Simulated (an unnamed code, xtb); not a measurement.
## Two isomers of C3H3ClN2S

We compare I, `Nc1sncc1Cl`, a singlet, with II, `Cc1nsc(Cl)n1`, a singlet. Both are isolated molecules in the gas phase, relaxed with r2SCAN-D4/def2-SVP; the shapes shown needn't be the lowest conformers.

I (Å):

| atom | x (Å) | y (Å) | z (Å) |
| --- | --- | --- | --- |
| C | -0.4419 | 0.6421 | 1.1907 |
| C | 0.4060 | -1.5228 | 1.0943 |
| C | 0.0136 | -0.4448 | 1.9285 |
| Cl | 0.0502 | -0.4316 | 3.6622 |
| N | -0.8418 | 1.8564 | 1.6661 |
| N | 0.2850 | -1.3422 | -0.2048 |
| S | -0.3215 | 0.2026 | -0.4855 |
| H | -1.4644 | 2.4132 | 1.0932 |
| H | -1.0440 | 1.8787 | 2.6619 |
| H | 0.7902 | -2.4778 | 1.4677 |

II (Å):

```yaml
atoms:
  - { symbol: C, position_ang: [-1.3538, 1.0779, 0.6498] }
  - { symbol: C, position_ang: [-0.4247, 0.2918, 1.5101] }
  - { symbol: C, position_ang: [1.0527, -1.2531, 1.8950] }
  - { symbol: Cl, position_ang: [2.1412, -2.5492, 1.6574] }
  - { symbol: N, position_ang: [-0.3090, 0.5509, 2.8004] }
  - { symbol: N, position_ang: [0.3271, -0.7191, 0.9612] }
  - { symbol: S, position_ang: [0.8060, -0.5069, 3.4491] }
  - { symbol: H, position_ang: [-1.8758, 1.8327, 1.2499] }
  - { symbol: H, position_ang: [-0.7937, 1.5712, -0.1595] }
  - { symbol: H, position_ang: [-2.0880, 0.4085, 0.1757] }
```

Task: Estimate E(II) − E(I) at the level CCSD(T)/def2-SVP + ΔMP2/def2-TZVPP.

Result: Calculated at CCSD(T)/def2-SVP + ΔMP2/def2-TZVPP: E(II) − E(I) = −7.1 kcal/mol, so structure II lies lower.

The same difference at several levels:

| level | geometry | E(II) − E(I) (kcal/mol) | departure from the last row (kcal/mol) | job, with rough time for the two |
| --- | --- | --- | --- | --- |
| GFN2-xTB | GFN2-xTB | −11.5 | −4.4 | optimisation |
| HF/STO-3G | GFN2-xTB | −12.6 | −5.5 | single point, 0.54 s |
| r2SCAN-D4/def2-SVP//GFN2-xTB | GFN2-xTB | −4.9 | +2.3 | single point, 5.7 s |
| r2SCAN-D4/def2-SVP | r2SCAN-D4/def2-SVP | −5.9 | +1.2 | optimisation, 88 s |
| HF/def2-SVP | r2SCAN-D4/def2-SVP | −6.8 | +0.4 | part of the CCSD(T) run |
| MP2/def2-SVP | r2SCAN-D4/def2-SVP | −8.8 | −1.7 | part of the CCSD(T) run |
| CCSD(T)/def2-SVP | r2SCAN-D4/def2-SVP | −9.6 | −2.4 | single point |
| CCSD(T)/def2-SVP + ΔMP2/def2-TZVPP | r2SCAN-D4/def2-SVP | −7.1 |  | single point, 84 s |

As drawn, II has 1 C–C, 2 C∷N, 2 C–H in place of 1 C–N, 2 C∷C, 2 N–H (∷ is an aromatic bond).

None of the levels shown reverses the order. The largest departure from CCSD(T)/def2-SVP + ΔMP2/def2-TZVPP is that of HF/STO-3G, 5.5 kcal/mol. The last row adds to CCSD(T) the change of the MP2 difference between the two basis sets, here +2.4 kcal/mol.

With thermal terms from frequencies at re-optimised GFN2-xTB minima (ideal gas, soft modes damped towards free rotors, one conformer each, 298.15 K, 1 atm): the zero-point term adds 0.0 kcal/mol; ΔH is −7.1 and ΔG −7.5 kcal/mol.

The correlated steps freeze 15 core orbitals. Programs: unnamed code, xtb 6.7.1; the last row on 2 threads of Arm Neoverse V1 on a shared host.
